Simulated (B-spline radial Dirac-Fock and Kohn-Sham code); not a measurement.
## X-ray scattering factor of Db⁺

System: dubnium as Db⁺ in the configuration [Rn] 5f14 6d2 7s2 (predicted ground configuration).

The run's input, task.json:

```json
{"items": [{
  "Z": 105,
  "q": 1,
  "cfg": [[1, 0, 2], [2, 0, 2], [2, 1, 6], [3, 0, 2], [3, 1, 6], [3, 2, 10], [4, 0, 2], [4, 1, 6], [4, 2, 10], [4, 3, 14], [5, 0, 2], [5, 1, 6], [5, 2, 10], [5, 3, 14], [6, 0, 2], [6, 1, 6], [6, 2, 2], [7, 0, 2]],
  "A": 268,
  "rrms": 5.9599,
  "do": ["scatter"],
  "s": [0.0, 0.04, 0.05, 0.06, 0.07, 0.09, 0.11, 0.14, 0.18, 0.22, 0.28, 0.35, 0.44, 0.55, 0.68, 0.86, 1.07, 1.34, 1.68, 2.1, 2.63, 3.29, 4.12],
  "pz": [0, 0.1, 0.2, 0.3, 0.4, 0.5, 0.6, 0.8, 1.0, 1.2, 1.4, 1.6, 1.8, 2.0, 2.5, 3.0, 4.0, 5.0, 7.0, 10.0, 15.0, 20.0, 30.0, 40.0, 60.0, 100.0],
  "hv_scatter": [2000, 5000, 8047.8, 10000, 17479.3, 100000, 200000, 1000000]
}]}
```

Command: `python xray_run.py task.json out`

Level of theory: Dirac-Fock densities; an atomic code on a B-spline grid. f₀ is the Fourier transform of the spherical electron density, S the Waller-Hartree incoherent function, and s = sin θ/λ. The electron scattering factor follows from the Mott-Bethe formula f_e = 0.023934 Å⁻¹·(Z − f₀)/s².

| s (Å⁻¹) | f₀ | S | f_e (Å) |
| --- | --- | --- | --- |
| 0 | 104.000 | 0.000 | – |
| 0.04 | 103.159 | 1.060 | 27.539 |
| 0.05 | 102.704 | 1.598 | 21.985 |
| 0.06 | 102.163 | 2.205 | 18.861 |
| 0.07 | 101.546 | 2.863 | 16.873 |
| 0.09 | 100.116 | 4.257 | 14.431 |
| 0.11 | 98.484 | 5.675 | 12.888 |
| 0.14 | 95.794 | 7.753 | 11.242 |
| 0.18 | 91.986 | 10.415 | 9.613 |
| 0.22 | 88.116 | 12.968 | 8.349 |
| 0.28 | 82.388 | 16.515 | 6.903 |
| 0.35 | 76.004 | 20.256 | 5.665 |
| 0.44 | 68.546 | 24.716 | 4.507 |
| 0.55 | 60.825 | 29.703 | 3.495 |
| 0.68 | 53.553 | 34.987 | 2.663 |
| 0.86 | 45.968 | 41.524 | 1.910 |
| 1.07 | 39.477 | 48.096 | 1.370 |
| 1.34 | 33.226 | 55.275 | 0.957 |
| 1.68 | 27.022 | 62.230 | 0.661 |
| 2.1 | 21.046 | 68.237 | 0.456 |
| 2.63 | 16.199 | 74.140 | 0.307 |
| 3.29 | 13.130 | 80.220 | 0.203 |
| 4.12 | 10.686 | 85.804 | 0.133 |

f₀ starts at the number of electrons, 104, and has fallen to half at s ≈ 0.72 Å⁻¹. The sum of ⟨r²⟩ over the electrons is 73.10 bohr². For an ion f_e diverges as s goes to zero, because of the net charge.

Values without a named source are computed, but for edge energies of neutral atoms, which are taken from tables.
